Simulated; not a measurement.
Values are calculated unless marked as measured or tabulated.
Species: Mc I. Configuration: [Rn] 5f14 6d10 7s2 7p3 (a chosen configuration; the ground configuration is not known).

Code: a radial shooting solver on a logarithmic mesh with Libxc functionals. Model: scalar-relativistic Kohn-Sham, PW91, spin-polarised, spherical densities, point nucleus; open shells are filled with parallel spins first (spin-orbit coupling, left out, can overturn this in heavy ions).

Energy parts (hartree):
part                        energy
total                  -50660.9205
kinetic                 70744.6139
electron-nucleus      -138449.4152
Hartree                 17769.1167
exchange-correlation     -725.2359

Orbitals (lengths in bohr, moments of r in powers of bohr):
orbital  occ.  eigenvalue (hartree)      <r^4>
1s up       1             -7688.417  5.027e-08
1s down     1             -7688.416  5.027e-08
2s up       1             -1588.549  5.998e-06
2s down     1             -1588.549  5.998e-06
2p up       3             -1154.270  8.054e-06
2p down     3             -1154.270  8.054e-06
3s up       1             -428.3138  0.0002169
3s down     1             -428.3134  0.0002169
3p up       3             -313.2653  0.0003487
3p down     3             -313.2649  0.0003487
3d up       5             -250.2206  0.0002847
3d down     5             -250.2202  0.0002847
4s up       1             -124.1972   0.004046
4s down     1             -124.1966   0.004046
4p up       3             -87.16926   0.007022
4p down     3             -87.16866   0.007022
4d up       5             -63.21842   0.008570
4d down     5             -63.21781   0.008570
4f up       7             -41.49366   0.007651
4f down     7             -41.49308   0.007651
5s up       1             -33.28192    0.05729
5s down     1             -33.28082    0.05729
5p up       3             -20.91560     0.1106
5p down     3             -20.91460     0.1106
5d up       5             -12.09912     0.1861
5d down     5             -12.09784     0.1860
5f up       7              -4.09821     0.4022
5f down     7              -4.09642     0.4020
6s up       1              -6.58766     0.9220
6s down     1              -6.58475     0.9221
6p up       3              -3.14464      2.414
6p down     3              -3.14204      2.399
6d up       5              -0.79438      10.27
6d down     5              -0.78157      9.602
7s up       1              -0.70666      33.56
7s down     1              -0.66753      31.60
7p up       3              -0.17713      243.5
7p down     0              -0.11667      249.3

The highest occupied level is 7p up at -4.820 eV. The density falls to 0.001 e/bohr^3 at r = 4.88 bohr. Summed over all electrons, <r^2> = 94.75 bohr^2, which gives a Langevin (diamagnetic) susceptibility term of -75 x 10^-6 cm^3/mol.

Run time: the calculation behind this took 0.47 s of wall time on one thread (processor not recorded).
